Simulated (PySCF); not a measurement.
Field gradients from PBE0/pcSseg-1 densities (PySCF, non-relativistic) at GFN2-xTB geometries, isolated species, one conformer each; χzz is the principal value of largest magnitude, with Q(14N) = 0.02044 b, Q(17O) = −0.0256 b, Q(35Cl) = −0.0817 b. Where η is near 1, a small change in the tensor can flip the sign of χzz. GFN2-xTB bond lengths can be off by several hundredths of an ångström, more for odd bonds, and the gradients follow them. The small basis limits the accuracy of the gradients.

(1) These 14N couplings (χzz in MHz, η) are listed in rising order: (-5.720, 0.20); (-5.272, 0.34); (-5.051, 0.80); (-4.762, 0.14); (-4.495, 0.10); (-3.221, 0.54). Assign them to: the silicon-bound nitrogen of `C=CCCCN[SiH3]`; the nitrile nitrogen of `C[Si](C)(C=O)CC#N`; the nitrile nitrogen of `C[C@@H]1C[C@H](C#N)O[SiH2]1`; N5 (C=N nitrogen) in `[CH3:1][CH2:2]/[C:3]([CH3:4])=[N:5]\[NH:6][SiH3:7]`; the amide nitrogen of `C#C[SiH2]N(C=O)CC`; the C=N nitrogen of `C=N[SiH2]C(C)(C)C`.

(2) These 17O couplings (χzz in MHz, η) are listed in rising order: (-12.03, 0.97); (-11.09, 0.36); (-8.229, 0.02); (8.936, 0.02); (9.893, 0.49); (13.38, 0.68). Assign them to: the amide oxygen of `C#C[SiH2]N(C=O)CC`; the furan-type oxygen of `[SiH3]CCc1ncco1`; the silyl ether oxygen of `C[C@@H]1C[C@H](C#N)O[SiH2]1`; the carbonyl oxygen of `C=C[C@@H](CC(C)C)C(=O)Cl`; the carbonyl oxygen of `C[Si](C)(C=O)CC#N`; the ether oxygen of `CO[C@@H]1C[C@]1([SiH3])C#N`.

(3) Rank these 35Cl sites by the size of the quadrupole coupling, smallest first.
A. The chlorine bonded to C of `CC[C@@H]1CC[C@]1(C)C(=O)Cl`
B. The silicon-bound chlorine of `CC(=O)O[Si@@H](Cl)CC1CC1`
C. The vinyl chlorine of `CCOC(=O)/C(Cl)=C/[SiH2]C`

Answers

(1) -5.720 MHz, η 0.20: N5 (C=N nitrogen) in `[CH3:1][CH2:2]/[C:3]([CH3:4])=[N:5]\[NH:6][SiH3:7]`; -5.272 MHz, η 0.34: the silicon-bound nitrogen of `C=CCCCN[SiH3]`; -5.051 MHz, η 0.80: the C=N nitrogen of `C=N[SiH2]C(C)(C)C`; -4.762 MHz, η 0.14: the nitrile nitrogen of `C[C@@H]1C[C@H](C#N)O[SiH2]1`; -4.495 MHz, η 0.10: the nitrile nitrogen of `C[Si](C)(C=O)CC#N`; -3.221 MHz, η 0.54: the amide nitrogen of `C#C[SiH2]N(C=O)CC`.

(2) -12.03 MHz, η 0.97: the ether oxygen of `CO[C@@H]1C[C@]1([SiH3])C#N`; -11.09 MHz, η 0.36: the silyl ether oxygen of `C[C@@H]1C[C@H](C#N)O[SiH2]1`; -8.229 MHz, η 0.02: the furan-type oxygen of `[SiH3]CCc1ncco1`; 8.936 MHz, η 0.02: the amide oxygen of `C#C[SiH2]N(C=O)CC`; 9.893 MHz, η 0.49: the carbonyl oxygen of `C=C[C@@H](CC(C)C)C(=O)Cl`; 13.38 MHz, η 0.68: the carbonyl oxygen of `C[Si](C)(C=O)CC#N`.

(3) B (38.92 MHz), A (60.79 MHz), C (73.09 MHz).

All sites together:

```
nucleus                                                                     site  Vzz (au)     η  χzz (MHz)
    14N                              the silicon-bound nitrogen of C=CCCCN[SiH3]    -1.098  0.34     -5.272
    14N                                the nitrile nitrogen of C[Si](C)(C=O)CC#N    -0.936  0.10     -4.495
    14N                      the nitrile nitrogen of C[C@@H]1C[C@H](C#N)O[SiH2]1    -0.992  0.14     -4.762
    14N  N5 (C=N nitrogen) in [CH3:1][CH2:2]/[C:3]([CH3:4])=[N:5]\[NH:6][SiH3:7]    -1.191  0.20     -5.720
    14N                                  the amide nitrogen of C#C[SiH2]N(C=O)CC    -0.671  0.54     -3.221
    14N                                    the C=N nitrogen of C=N[SiH2]C(C)(C)C    -1.052  0.80     -5.051
    17O                                    the amide oxygen of C#C[SiH2]N(C=O)CC    -1.486  0.02      8.936
    17O                                 the furan-type oxygen of [SiH3]CCc1ncco1     1.368  0.02     -8.229
    17O                    the silyl ether oxygen of C[C@@H]1C[C@H](C#N)O[SiH2]1     1.844  0.36     -11.09
    17O                          the carbonyl oxygen of C=C[C@@H](CC(C)C)C(=O)Cl    -1.645  0.49      9.893
    17O                                 the carbonyl oxygen of C[Si](C)(C=O)CC#N    -2.224  0.68      13.38
    17O                           the ether oxygen of CO[C@@H]1C[C@]1([SiH3])C#N     2.000  0.97     -12.03
   35Cl                   the chlorine bonded to C of CC[C@@H]1CC[C@]1(C)C(=O)Cl     3.167  0.31     -60.79
   35Cl                   the silicon-bound chlorine of CC(=O)O[Si@@H](Cl)CC1CC1     2.028  0.01     -38.92
   35Cl                           the vinyl chlorine of CCOC(=O)/C(Cl)=C/[SiH2]C     3.808  0.14     -73.09
```

Time and hardware: 12 timed runs behind this (PBE0/pcSseg-1 NMR shielding; inputs of 17 to 23 atoms) took 27 s to 2.7 min of wall time each (median 56 s), on one thread of various Arm Neoverse and Intel Xeon processors (where recorded). Some hosts were shared with other jobs, which can slow a run.
